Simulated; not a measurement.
Reactions of CH7BFNSi (`C[SiH2]B(N)F`).

Computed with an electronic-structure code on PBE0-D4/def2-TZVP structures; ΔE is electronic, products minus reactants. CCSD(T)/CBS adds triple-zeta CCSD(T) − MP2 to the extrapolated MP2 energy (def2 sets, frozen cores). This one scheme is used for every species, atoms too. Functionals use def2-TZVPP. B3LYP here is the variant with VWN-RPA as its local correlation; programs differ in this. No spin–orbit coupling; open shells (•) take unrestricted orbitals. Spin–orbit coupling would lower the free atoms: a little for B, C, F, Si. Bonds to Se are less sure, by a few kJ/mol each and by 10 to 20 or more in all where they break to atoms, as the def2 sets lack core-valence functions. Scalar relativity is left out up to krypton. Each species was taken in one conformer, which may not be the lowest.

| reaction | CCSD(T)/CBS(def2) (kJ/mol) |
| --- | --- |
| `C[SiH2]B(N)F` + `OCO` → `C[SiH2]OCO` + `NBF` | -116 |
| `C[SiH2]B(N)F` + `OCF` → `COCF` + `NB(F)[SiH3]` | 81 |
| `C[SiH2]B(N)F` + `CB[SiH2]S` → `CB[SiH2]SC` + `NB(F)[SiH3]` | 50 |
| `C[SiH2]B(N)F` + `B[SeH]` → `B[Se][SiH2]C` + `NBF` | -89 |
| `C[SiH2]B(N)F` + H₂ → `NBF` + `C[SiH3]` | -45 |
| `C[SiH2]B(N)F` → B• + C• + F• + 7 H• + N• + Si• | 4470 |
| `C[SiH2]B(N)F` → `N[B]F`• + `C[SiH2]`• | ? |
| `C[SiH2]B(N)F` + H₂ → `C[SiH2]BN` + H–F | ? |
| `C[SiH2]B(N)F` + H₂ → `NB(F)[SiH3]` + CH₄ | ? |
| `C[SiH2]B(N)F` + HCl → `NB(F)[SiH2]Cl` + CH₄ | -109 |

(1) Fill in the missing values. (Estimate.)

Largest T1 diagnostic: 0.014, for `N[B]F`•.

Results:

(1) The program gave: `C[SiH2]B(N)F` → `N[B]F`• + `C[SiH2]`•: +382.3 kJ/mol; `C[SiH2]B(N)F` + H₂ → `C[SiH2]BN` + H–F: +106.5 kJ/mol; `C[SiH2]B(N)F` + H₂ → `NB(F)[SiH3]` + CH₄: -29.7 kJ/mol.

Wall times of runs on species here (2 to 14 atoms): PBE0-D4/def2-TZVPP single point (20 runs), 0.05 to 4.8 s each; PBE0-D4/def2-TZVP relaxation (20 runs), 0.15 to 51 s each; PBE0-D4/def2-TZVP vibrational analysis (16 runs), 0.15 s to 4.3 min each; CCSD(T)/def2-TZVPP single point (20 runs), 0.1 s to 10 min each. They ran on 2 to 4 threads of various AMD EPYC, Arm Neoverse and Intel Xeon processors (where recorded). Some hosts were shared, and the program was a development build.
